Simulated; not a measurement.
Ag6+, 41 electrons, occupied as [Kr] 4d(3/2: 3, 5/2: 2).

Calculated with a radial shooting solver on a logarithmic mesh with Libxc functionals: Dirac Kohn-Sham, PBE, spin-unpolarised, spherical densities, finite nucleus; Fermi nuclear charge, rms radius 4.5454 fm.

Energy parts (hartree):
| part | energy |
|---|---|
| total | -5307.14761 |
| kinetic | 5554.74435 |
| electron-nucleus | -12722.37182 |
| Hartree | 2006.51195 |
| exchange-correlation | -146.03209 |

Orbitals (lengths in bohr, moments of r in powers of bohr):
orbital  occ.  eigenvalue (hartree)  <1/r>      <r>      <r^4>
1s1/2       2             -933.9661  49.43  0.03111  4.452e-06
2s1/2       2             -140.6512  11.39   0.1345  0.0007900
2p1/2       2             -130.9683  11.37   0.1141  0.0005146
2p3/2       4             -124.5257  10.68   0.1192  0.0005932
3s1/2       2             -28.76720  3.987   0.3680    0.03688
3p1/2       2             -24.91725  3.892   0.3597    0.03650
3p3/2       4             -23.77788  3.725   0.3705    0.04086
3d3/2       4             -16.96907  3.562   0.3431    0.03687
3d5/2       6             -16.73928  3.519   0.3466    0.03821
4s1/2       2              -6.96931  1.562   0.8879      1.159
4p1/2       2              -5.71801  1.458   0.9372      1.501
4p3/2       4              -5.51218  1.409   0.9623      1.665
4d3/2       3              -3.52587  1.181    1.115      3.347
4d5/2       2              -3.49517  1.170    1.123      3.450

The highest occupied level is 4d5/2 at -95.108 eV. The electron density at the nucleus is 1.457e+05 e/bohr^3. Summed over all electrons, <r^2> = 18.03 bohr^2, which gives a Langevin (diamagnetic) susceptibility term of -14.3 x 10^-6 cm^3/mol.

The run behind this took 0.11 s of wall time on one thread (processor not recorded).
